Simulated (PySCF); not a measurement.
C₅H₁₄Ge₂.
Numbering: `[GeH3:1][CH2:2][GeH2:3][CH:4]1[CH2:5][CH2:6][CH2:7]1` (hydrogens: H8, H9, H10 on Ge1; H11, H12 on C2; H13, H14 on Ge3; H15 on C4; H16, H17 on C5; H18, H19 on C6; H20, H21 on C7)

Cartesian coordinates in Å at the PBE0-D3(BJ)/def2-SVP level; atoms count from 1:
```xyz
21
C5H14Ge2 angstrom
Ge     2.7965   -0.3200    0.1580
C      1.5163    0.9622    0.8910
Ge    -0.1393    1.1216   -0.1455
C     -0.9097   -0.6527   -0.4635
C     -1.3461   -1.3891    0.8276
C     -2.7992   -0.9640    0.5418
C     -2.3932   -0.6375   -0.9080
H      4.1481   -0.2342    0.8962
H      3.0343   -0.0411   -1.3406
H      2.2464   -1.7532    0.3040
H      1.9965    1.9510    0.9590
H      1.2644    0.6522    1.9179
H      0.1593    1.8171   -1.4924
H     -1.1593    1.9850    0.6353
H     -0.2197   -1.2068   -1.1203
H     -1.2069   -2.4784    0.7409
H     -0.9043   -1.0722    1.7866
H     -3.0810   -0.0600    1.1027
H     -3.5861   -1.7184    0.6904
H     -2.7949    0.2884   -1.3510
H     -2.6196   -1.4657   -1.5980
```

Method: PBE0-D3(BJ)/def2-SVP geometry optimisation, gas phase in PySCF 2.14.0.

Take the most abundant isotopes and a rigid rotor. The values belong to one conformer with, in the numbering `[GeH3:1][CH2:2][GeH2:3][CH:4]1[CH2:5][CH2:6][CH2:7]1`, Ge1–C2–Ge3–C4 51°, C2–Ge3–C4–C5 64°, Ge3–C4–C5–C6 100°, C4–C5–C6–C7 16°, C5–C6–C7–C4 -16°, Ge3–C4–C7–C6 -100°.

(1) What are A, B and C (MHz)?

(2) Classify the top.

(3) Is it planar, by Δ = Ic − Ia − Ib?

(4) Give the other two planar moments, Paa and Pbb, and the rms extents of the mass along the axes.

(5) Where do the levels up to J = 5 lie, in K?

(6) Which types of transition are allowed, and where do some lines up to J = 3 fall?

(7) Estimate the classical rotational partition function at 10 K, 100 K and 500 K.

Answers

(1) Ia = 236.39, Ib = 867.67, Ic = 999.86 u·Å²; 505379 MHz·u·Å²/I gives A = 2138, B = 582.5, C = 505.4 MHz.

(2) A near-prolate asymmetric top: κ = (2 × 582.5 − 2138 − 505.4)/(2138 − 505.4) = -0.91.

(3) Not planar: Δ = Ic − Ia − Ib = -104.19 u·Å². For a rigid frame Δ = −2 Σ m c², so Σ m c² = 52.10 u·Å² lies off the ab plane: 20.56 from hydrogen and 31.54 from heavier atoms. The atom farthest from that plane is 1.87 Å away.

(4) Paa = Σ m a² = (Ib + Ic − Ia)/2 = 815.57 and Pbb = Σ m b² = (Ia + Ic − Ib)/2 = 184.29 u·Å². With the mass M = 221.95 u, the rms extents √(P/M) along a, b and c are 1.92, 0.91, 0.48 Å.

(5) Above 0(0,0), as E/k:
J = 1: 1(0,1) 0.052, 1(1,1) 0.127, 1(1,0) 0.131
J = 2: 2(0,2) 0.156, 2(1,2) 0.228, 2(1,1) 0.239, 2(2,1) 0.463, 2(2,0) 0.463
J = 3: 3(0,3) 0.313, 3(1,3) 0.379, 3(1,2) 0.401, 3(2,2) 0.619, 3(2,1) 0.620, 3(3,1) 1.002, 3(3,0) 1.002
J = 4: 4(0,4) 0.520, 4(1,4) 0.580, 4(1,3) 0.617, 4(2,3) 0.828, 4(2,2) 0.830, 4(3,2) 1.211, 4(3,1) 1.211, 4(4,1) 1.746, 4(4,0) 1.746
J = 5: 5(0,5) 0.779, 5(1,5) 0.831, 5(1,4) 0.886, 5(2,4) 1.089, 5(2,3) 1.093, 5(3,3) 1.472, 5(3,2) 1.473, 5(4,2) 2.008, 5(4,1) 2.008, 5(5,1) 2.696, 5(5,0) 2.696
The levels of one J sum to (2J + 1)J(J + 1)(A + B + C)/3.

(6) The dipole components are |μa| = 0.35 D, |μb| = 0.30 D, |μc| = 0.43 D. Intensities carry the squares of the components, which stand as 0.66 : 0.47 : 1.00 (a : b : c). Some lines, for components of 0.1 D or more:

```
type  branch         J(Ka,Kc)    MHz  lower level (cm⁻¹)
   a       Q  3(1,2) ← 3(1,3)    462               0.263
   a       R  1(0,1) ← 0(0,0)   1088               0.000
   b       Q  1(1,0) ← 1(0,1)   1632               0.036
   b       Q  2(1,1) ← 2(0,2)   1712               0.109
   b       Q  3(1,2) ← 3(0,3)   1837               0.217
   a       R  2(1,2) ← 1(1,1)   2099               0.088
   a       R  2(1,1) ← 1(1,0)   2253               0.091
   c       R  1(1,0) ← 0(0,0)   2720               0.000
   a       R  3(1,3) ← 2(1,2)   3146               0.158
   a       R  3(2,1) ← 2(2,0)   3275               0.322
   a       R  3(1,2) ← 2(1,1)   3377               0.166
   c       R  2(1,1) ← 1(0,1)   3885               0.036
   b       R  3(1,3) ← 2(0,2)   4628               0.109
   b       Q  2(2,1) ← 2(1,2)   4897               0.158
   b       R  2(2,1) ← 1(1,0)   6919               0.091
   c       R  2(2,0) ← 1(1,0)   6922               0.091
   b       R  2(2,0) ← 1(1,1)   6999               0.088
   b       R  3(2,2) ← 2(1,1)   7930               0.166
   b       Q  3(3,0) ← 3(2,1)   7958               0.431
   b       R  3(3,1) ← 2(2,0)  11232               0.322
   c       R  3(3,0) ← 2(2,0)  11233               0.322
   c       R  3(3,1) ← 2(2,1)  11235               0.322
   b       R  3(3,0) ← 2(2,1)  11235               0.322
```

(7) Point group C1, symmetry number σ = 1; q = (√π/σ)·√((kT/h)³/(ABC)), k/h = 20836.6 MHz/K: 6720 at 10 K, 212000 at 100 K, 2380000 at 500 K.

Whether it is a minimum is left open (no frequencies). Constants of a rigid frame at the computed geometry: no zero-point averaging, no centrifugal distortion. A rigid rotor knows nothing of internal rotation, which can split or shift real lines.

The run took about 6 min of CPU time (one thread, shared machine). These figures are those of the optimisation.
